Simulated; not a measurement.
Cost and result for the atomization energy of `C=NB(F)F` (7 atoms, 6 bonds).

Z-matrix (Å, degrees):
```
C
N 1 1.246
H 1 1.097 2 123.4
H 1 1.094 2 120.5 3 180.0
B 2 1.401 1 142.5 3 -0.0
F 5 1.325 2 121.0 1 93.0
F 5 1.325 2 121.0 1 -93.0
```

The species carries charge 0 and has multiplicity 1. The structure was optimised at the PBE0-D4/def2-TZVP level. It is one conformer, not always the lowest. Program: an electronic-structure code. All runs use 2 threads of an Arm Neoverse V2 on a shared host. Times are those of one run each, without the atoms' runs, and a repeat can differ threefold. Electronic energies, without spin–orbit coupling; frozen cores. CCSD(T)/CBS adds CCSD(T) − MP2 in def2-TZVPP to the MP2 limit, and its time is that of the two runs behind it. T1 = 0.013. B3LYP takes the VWN-RPA correlation (the form of Gaussian; ORCA's B3LYP/G).

CCSD(T)/CBS is a level of theory with its own doubt, some kJ/mol a heavy atom from the limit and from the frozen cores, so smaller differences don't rank the functionals.

| level | functions | wall time |
| --- | --- | --- |
| LDA (SPW92)/def2-TZVPP | 183 | 0.95 s |
| BLYP-D4/def2-TZVPP | 183 | 1.7 s |
| PBE0-D4/def2-TZVPP | 183 | 2.1 s |
| BHLYP-D4/def2-TZVPP | 183 | 2.1 s |
| CAM-B3LYP-D4/def2-TZVPP | 183 | 2.5 s |
| B3LYP-D4/def2-TZVPP (with forces) | 183 | 2.7 s |
| CCSD(T)/def2-SVP | 80 | 3.1 s |
| r2SCAN-D4/def2-TZVPP (with forces) | 183 | 3.8 s |
| PBE-QIDH/def2-TZVPP | 183 | 4.4 s |
| ωB97M-V/def2-TZVPP (with forces) | 183 | 8.5 s |
| MP2/def2-QZVPP | 345 | 14 s |
| CCSD(T)/def2-TZVPP | 183 | 71 s |
| CCSD(T)/CBS(def2) | – | 84 s |

Problem. What atomization energy does each give, and how far from CCSD(T)/CBS? (Best estimate.)

Solution. Computed: 
```json
{"level": "LDA (SPW92)/def2-TZVPP", "atomization (kcal/mol)": "876.1", "difference from CCSD(T)/CBS": "128.8", "per bond": "21.5"}
{"level": "BLYP-D4/def2-TZVPP", "atomization (kcal/mol)": "760.8", "difference from CCSD(T)/CBS": "13.5", "per bond": "2.3"}
{"level": "PBE0-D4/def2-TZVPP", "atomization (kcal/mol)": "753.9", "difference from CCSD(T)/CBS": "6.6", "per bond": "1.1"}
{"level": "BHLYP-D4/def2-TZVPP", "atomization (kcal/mol)": "720.8", "difference from CCSD(T)/CBS": "-26.5", "per bond": "-4.4"}
{"level": "CAM-B3LYP-D4/def2-TZVPP", "atomization (kcal/mol)": "758.4", "difference from CCSD(T)/CBS": "11.1", "per bond": "1.9"}
{"level": "B3LYP-D4/def2-TZVPP (with forces)", "atomization (kcal/mol)": "753.3", "difference from CCSD(T)/CBS": "6.0", "per bond": "1.0"}
{"level": "CCSD(T)/def2-SVP", "atomization (kcal/mol)": "715.0", "difference from CCSD(T)/CBS": "-32.3", "per bond": "-5.4"}
{"level": "r2SCAN-D4/def2-TZVPP (with forces)", "atomization (kcal/mol)": "753.5", "difference from CCSD(T)/CBS": "6.2", "per bond": "1.0"}
{"level": "PBE-QIDH/def2-TZVPP", "atomization (kcal/mol)": "745.0", "difference from CCSD(T)/CBS": "-2.3", "per bond": "-0.4"}
{"level": "ωB97M-V/def2-TZVPP (with forces)", "atomization (kcal/mol)": "754.0", "difference from CCSD(T)/CBS": "6.7", "per bond": "1.1"}
{"level": "MP2/def2-QZVPP", "atomization (kcal/mol)": "767.0", "difference from CCSD(T)/CBS": "19.7", "per bond": "3.3"}
{"level": "CCSD(T)/def2-TZVPP", "atomization (kcal/mol)": "727.2", "difference from CCSD(T)/CBS": "-20.1", "per bond": "-3.4"}
{"level": "CCSD(T)/CBS(def2)", "atomization (kcal/mol)": "747.3", "difference from CCSD(T)/CBS": "0.0", "per bond": "0.0"}
```

From PBE to PBE0 (25 % exact exchange), in def2-TZVPP and without D4, the atomization energy moves by −24.3 kcal/mol: exact exchange takes away binding that semilocal exchange gives to molecules. At CCSD(T), def2-SVP lies −32.3 kcal/mol from the extrapolated value and def2-TZVPP −20.1 kcal/mol: correlation converges slowly with the basis, and small sets miss more of it in the bonded molecule than in its fragments. The D4 term adds +3.9 kcal/mol with B3LYP and +2.0 kcal/mol with PBE0; it sums over pairs of atoms, weighted by their polarisabilities, and B3LYP, whose exchange is more repulsive, gets the larger term.
